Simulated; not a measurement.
A made-up structure of C₃H₂OSi, singlet:

```xyz
7
angstrom
C 0.0193 0.5835 1.0958
C 0.1919 -0.0011 -0.0745
C 0.9033 -0.8469 -0.9455
Si -0.4090 -1.5037 -1.9821
O -0.5971 0.1335 -1.2505
H -0.8057 1.2643 1.2479
H 1.9024 -1.0866 -0.6848
```

It is relaxed with PBE-D4/def2-SVP and then PBE0-D4/def2-TZVP. Atoms count as bonded within 1.22 times the sum of their covalent radii (H–H: 0.88 Å). The end point is not checked to be a true minimum.

Q: Does its bonding change? (A judgement: the text doesn't fix the answer.)

A: By the calculation: Yes. Formed: C1–C3; broken: C2–C3.

Where it ends: The first stage lowers the energy by 3.97 eV in 32 steps. It ends as C₃H₂OSi ([C]1[CH][CH][Si][O]1):
```xyz
7
angstrom
C 0.1068 0.1723 0.3468
C -0.6264 0.9115 -0.6636
C 0.7729 -0.8614 -0.2283
Si 0.1255 -1.0853 -1.9816
O -1.0522 0.1747 -1.6497
H 0.2723 0.5961 1.3307
H 1.6062 -1.3648 0.2518
```

Labels in which every atom is bracketed show which atoms are joined, not bond orders.

For scale, one of the runs: PBE0-D4/def2-TZVP relaxation, 173 basis functions, launched by `dft run in.yaml --threads 2 --pin off --events-out ev --progress --plain --max-ram 4352MiB`. Hardware: 2 CPU threads of an Arm Neoverse V2, shared host. Wall time about 40 s.
